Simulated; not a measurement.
Minus the highest occupied eigenvalue as an estimate of the ionisation energy, Te40+ to Te51+. The LB94 potential has the -1/r tail that LDA and GGA lack but no energy functional. Calculated with a radial shooting solver on a logarithmic mesh with Libxc functionals: Dirac Kohn-Sham, LB94 model potential, spin-unpolarised, spherical densities, finite nucleus; open shells fill j = l - 1/2 first; Fermi nuclear charge, rms radius 4.7423 fm.

| species | configuration | HOMO | -e(HOMO) (eV) | <r> (bohr) | IE, NIST (eV) | kind |
|---|---|---|---|---|---|---|
| Te40+ | [Ne] 3s2 | 3s1/2 | 2967.7 | 0.283 | 2954 | theory |
| Te41+ | [Ne] 3s1 | 3s1/2 | 3050.9 | 0.281 | 3041.0 | semi-emp. |
| Te42+ | [Ne] | 2p3/2 | 6993.5 | 0.104 | 7022 | theory |
| Te43+ | [He] 2s2 2p5 | 2p3/2 | 7219.0 | 0.103 | 7243 | theory |
| Te44+ | [He] 2s2 2p4 | 2p3/2 | 7447.0 | 0.102 | 7485 | theory |
| Te45+ | [He] 2s2 2p3 | 2p3/2 | 7677.0 | 0.101 | 7714 | theory |
| Te46+ | [He] 2s2 2p2 | 2p1/2 | 8221.4 | 0.0953 | 8240 | theory |
| Te47+ | [He] 2s2 2p1 | 2p1/2 | 8466.4 | 0.0944 | 8499 | theory |
| Te48+ | [He] 2s2 | 2s1/2 | 8825.4 | 0.113 | 8821 | theory |
| Te49+ | [He] 2s1 | 2s1/2 | 9028.7 | 0.112 | 9040.8 | theory |
| Te50+ | [He] | 1s1/2 | 37167 | 0.0276 | 37196.5 | theory |
| Te51+ | 1s1 | 1s1/2 | 37984 | 0.0275 | 38177.7 | theory |

Reference values: NIST Atomic Spectra Database (exp. = measured, semi-emp. = semi-empirical, theory = theoretical value adopted there). Spin polarisation and multiplet splitting are left out.

Beside tabulated values, note that spin-unpolarised runs miss the spin-polarisation part of the exchange energy of open shells.

Cost: 12 timed runs behind this took 0.01 to 0.05 s of wall time each (median 0.04 s), on one thread (processor not recorded).
